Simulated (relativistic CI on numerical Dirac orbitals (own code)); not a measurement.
# Level scheme of Cn⁷⁷⁺

Computed by Dirac-Coulomb-Breit CI, separate exchange-only KLI orbitals for each configuration, model QED, unscaled Slater integrals (own radial code, finite nucleus).

Configurations in the expansion (outside the closed core [Ar] 3d10): 4s2 4p5, 4s2 4p4 4d, 4s 4p6, 4s2 4p4 4f, 4s 4p5 4d, 4s 4p5 4f, 4s2 4p3 4d 4f, 4s 4p4 4d2, 4p6 4d, 4p6 4f, 4p5 4d2, 4p4 4d3, 4p4 4d2 4f. Double excitations out of closed p, d and f shells are left out; levels of such configurations are missing from the list, as are those of other unlisted configurations, and high levels can miss mixing partners.

The lowest level is 4s2 4p5 2P°_3/2, with 100 % of that term; Hund's rules for 4s2 4p5 give 2P° with J = 3/2, in agreement.

```tsv
No.	Configuration	Term	J	E (Ry)	%	Lifetime (s)	jj configuration (%)
1	4s2 4p5	2P°	3/2	0.0000	100		4p3/2^3 (100)
2	4p4(1D) 4d	2D	3/2	21.3861	33	7.10e-11	4p3/2^2 4d3/2 (100)
3	4p4(3P) 4d	4D	5/2	21.8809	32	2.40e-11	4p3/2^2 4d3/2 (99)
4	4p4(3P) 4d	4P	1/2	21.9110	53	6.94e-12	4p3/2^2 4d3/2 (99)
5	4p4(3P) 4d	2F	7/2	22.0086	38	7.17e-03	4p3/2^2 4d3/2 (100)
6	4p4(1S) 4d	2D	3/2	23.2632	67	4.43e-11	4p3/2^2 4d3/2 (100)
7	4p4(1D) 4d	2F	7/2	33.7194	49	4.08e-08	4p3/2^2 4d5/2 (100)
8	4p4(3P) 4d	4F	9/2	33.8517	67	4.23e-08	4p3/2^2 4d5/2 (100)
9	4p4(3P) 4d	2P	1/2	34.5017	63	9.35e-13	4p3/2^2 4d5/2 (99)
10	4p4(1S) 4d	2D	5/2	35.6161	56	6.42e-11	4p3/2^2 4d5/2 (100)
11	4p4(3P) 4d	2P	3/2	36.4246	45	2.67e-13	4p3/2^2 4d5/2 (99)
12	4p4(3P) 4d	2D	5/2	36.9084	64	1.93e-13	4p3/2^2 4d5/2 (99)
13	4p4(1D) 4f	2F°	5/2	59.3086	44	5.54e-13	4p3/2^2 4f5/2 (100)
14	4p4(3P) 4f	4D°	3/2	59.5784	40	5.48e-13	4p3/2^2 4f5/2 (100)
15	4p4(3P) 4f	4D°	1/2	59.7682	66	5.67e-13	4p3/2^2 4f5/2 (99)
16	4p4(3P) 4f	4F°	7/2	59.7878	32	5.27e-13	4p3/2^2 4f5/2 (98)
17	4p4(3P) 4f	2G°	9/2	59.8631	39	4.99e-13	4p3/2^2 4f5/2 (100)
18	4p4(1S) 4f	2F°	5/2	61.1911	61	5.11e-13	4p3/2^2 4f5/2 (98)
19	4p4(1D) 4f	2G°	9/2	63.4545	49	1.00e-12	4p3/2^2 4f7/2 (100)
20	4p4(3P) 4f	4G°	11/2	63.5530	67	9.65e-13	4p3/2^2 4f7/2 (100)
21	4p4(3P) 4f	2D°	3/2	64.0212	52	1.14e-12	4p3/2^2 4f7/2 (100)
22	4p4(3P) 4f	2F°	7/2	64.2766	62	1.19e-12	4p3/2^2 4f7/2 (98)
23	4p4(1D) 4f	2D°	5/2	64.6061	48	1.18e-12	4p3/2^2 4f7/2 (98)
24	4p4(1S) 4f	2F°	7/2	65.2454	61	1.01e-12	4p3/2^2 4f7/2 (100)
25	4s2 4p5	2P°	1/2	68.8688	99	1.25e-11	4p1/2 4p3/2^4 (99)
26	4s2 4p3 4d 4f	2H	9/2	80.5099	28		4p3/2 4d3/2 4f5/2 (100)
27	4p3(2P°) 4d<3D°> 4f	4H	7/2	80.7392	34		4p3/2 4d3/2 4f5/2 (99)
28	4p3(2P°) 4d<3P°> 4f	4G	5/2	81.3770	51		4p3/2 4d3/2 4f5/2 (100)
29	4p3(2P°) 4d<3D°> 4f	4D	1/2	81.4130	43		4p3/2 4d3/2 4f5/2 (99)
30	4s2 4p3 4d 4f	2D	3/2	81.4801	25		4p3/2 4d3/2 4f5/2 (99)
31	4p3(2P°) 4d<1F°> 4f	2I	11/2	81.4987	28		4p3/2 4d3/2 4f5/2 (98)
32	4s2 4p3 4d 4f	2F	5/2	81.5080	24		4p3/2 4d3/2 4f5/2 (99)
33	4p3(2P°) 4d<1F°> 4f	2G	7/2	81.8241	25		4p3/2 4d3/2 4f5/2 (99)
34	4p3(2P°) 4d<3F°> 4f	4G	5/2	82.4076	30		4p3/2 4d3/2 4f5/2 (99)
35	4s2 4p3 4d 4f	2G	7/2	82.4879	24		4p3/2 4d3/2 4f5/2 (97)
36	4p3(2P°) 4d<3D°> 4f	4F	3/2	82.6309	42		4p3/2 4d3/2 4f5/2 (99)
37	4p3(2P°) 4d<1F°> 4f	2H	9/2	82.8170	26		4p3/2 4d3/2 4f5/2 (98)
38	4p3(2P°) 4d<1F°> 4f	2D	3/2	83.3250	24		4p3/2 4d3/2 4f5/2 (99)
39	4p3(2P°) 4d<3P°> 4f	2D	5/2	83.5939	23		4p3/2 4d3/2 4f5/2 (97)
40	4p3(2P°) 4d<3F°> 4f	4P	1/2	83.7324	32		4p3/2 4d3/2 4f5/2 (98)
41	4s 4p6	2S	1/2	85.3052	88	3.94e-14	4s (88)
42	4p3(2P°) 4d<1D°> 4f	2H	11/2	85.5428	25		4p3/2 4d3/2 4f7/2 (99)
43	4p3(2P°) 4d<1D°> 4f	2G	9/2	85.7226	22		4p3/2 4d3/2 4f7/2 (98)
44	4p3(2P°) 4d<3D°> 4f	2G	7/2	85.7508	22		4p3/2 4d3/2 4f7/2 (99)
45	4s2 4p3 4d 4f	2D	5/2	86.1239	20		4p3/2 4d3/2 4f7/2 (99)
46	4p3(2P°) 4d<1D°> 4f	2P	3/2	86.1370	23		4p3/2 4d3/2 4f7/2 (99)
47	4p3(2P°) 4d<1F°> 4f	2G	9/2	86.1985	26		4p3/2 4d3/2 4f7/2 (98)
48	4p3(2P°) 4d<1F°> 4f	2F	7/2	86.4399	24		4p3/2 4d3/2 4f7/2 (97)
49	4p3(2P°) 4d<3F°> 4f	4I	13/2	86.4527	24		4p3/2 4d3/2 4f7/2 (96)
50	4s2 4p3 4d 4f	4H	9/2	86.4589	20		4p3/2 4d3/2 4f7/2 (97)
51	4p3(2P°) 4d<3P°> 4f	2D	5/2	86.5573	21		4p3/2 4d3/2 4f7/2 (97)
52	4p3(2P°) 4d<1F°> 4f	2H	11/2	86.5802	27		4p3/2 4d3/2 4f7/2 (96)
53	4p3(2P°) 4d<3P°> 4f	4D	7/2	86.6122	31		4p3/2 4d3/2 4f7/2 (99)
54	4p3(2P°) 4d<3F°> 4f	2F	5/2	87.1997	25		4p3/2 4d3/2 4f7/2 (99)
55	4p3(2P°) 4d<3P°> 4f	2G	7/2	87.4853	29		4p3/2 4d3/2 4f7/2 (98)
56	4p3(2P°) 4d<3F°> 4f	2D	3/2	87.5729	29		4p3/2 4d3/2 4f7/2 (99)
57	4p3(4S°) 4d<3D°> 4f	2P	1/2	87.9111	32		4p3/2 4d3/2 4f7/2 (99)
58	4p4(3P) 4d	4D	1/2	89.5457	80	1.23e-12	4p1/2 4p3/2^3 4d3/2 (98)
59	4p4(3P) 4d	4F	3/2	90.2247	37	1.06e-11	4p1/2 4p3/2^3 4d3/2 (99)
60	4p4(3P) 4d	4F	5/2	90.5979	50	1.02e-12	4p1/2 4p3/2^3 4d3/2 (99)
61	4p4(1D) 4d	2G	7/2	90.7232	59	1.34e-10	4p1/2 4p3/2^3 4d3/2 (99)
62	4p4(3P) 4d	2D	5/2	92.8776	42	2.19e-14	4p1/2 4p3/2^3 4d3/2 (99)
63	4p4(1D) 4d	2P	3/2	93.0539	35	2.16e-14	4p1/2 4p3/2^3 4d3/2 (99)
64	4p4(1D) 4d	2P	1/2	93.2429	35	1.32e-14	4p1/2 4p3/2^3 4d3/2 (91)
65	4p3(2P°) 4d<3F°> 4f	4G	9/2	93.6561	25		4p3/2 4d5/2 4f5/2 (99)
66	4p3(2P°) 4d<3F°> 4f	4H	11/2	93.8368	24		4p3/2 4d5/2 4f5/2 (98)
67	4p3(2P°) 4d<3F°> 4f	4F	7/2	94.0000	24		4p3/2 4d5/2 4f5/2 (99)
68	4p3(2P°) 4d<3F°> 4f	4D	5/2	94.4576	23		4p3/2 4d5/2 4f5/2 (99)
69	4p3(2P°) 4d<3P°> 4f	4D	1/2	94.7326	54		4p3/2 4d5/2 4f5/2 (99)
70	4p3(2P°) 4d<3P°> 4f	4F	3/2	94.8805	27		4p3/2 4d5/2 4f5/2 (99)
```

Energies count from the lowest computed level; ° marks odd parity; lifetimes are radiative, by E1, M1, E2, M2, E3 decay to levels of this space only; some are left blank where a channel outside the calculation adds to the decay or the decay crosses a small, uncertain gap. Percentages are summed over parent terms; the parents shown are those of the largest component, closed shells are left out there, and <> holds an intermediate term. Filled j subshells are mostly left out of the jj labels.

The mean weight of the leading LS term, summed over parents, in these 70 levels is 41 %, and that of the leading jj configuration (from the same eigenvectors) 99 %, so jj coupling describes them better and the LS labels are nominal.

At this charge energies of transitions that change n are usually good to better than 1 %, and those within a shell (Δn = 0) to a few per cent.

LS names give the leading component of a level, which can be under half, so a name can repeat, a term be missing and a line seem to break the LS rules.

Timing: the calculation behind this took 1.1 s of wall time on one thread of Intel Xeon 6975P-C (Granite Rapids). The host was shared with other jobs, which can slow a run.
